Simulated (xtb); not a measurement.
F2In, doublet, at a GFN2-xTB geometry (such geometries of metal compounds can be far from the true shape) (the spin is typed, not shown lowest).

xtb was given this input:
```
$ xtb mol.xyz --gfn 2 --uhf 1 --alpb ch2cl2 --json

# file mol.xyz
3

In     0.21583697     0.08578411     0.06613032
F     -0.77175682     1.20938463    -1.45056227
F     -0.40335556    -1.67643143     1.09051942
```

Problem. What does this run give for the dipole moment, total energy?

Solution. 
The dipole moment is 2.94 D and the total energy is -10.7699 Eh.
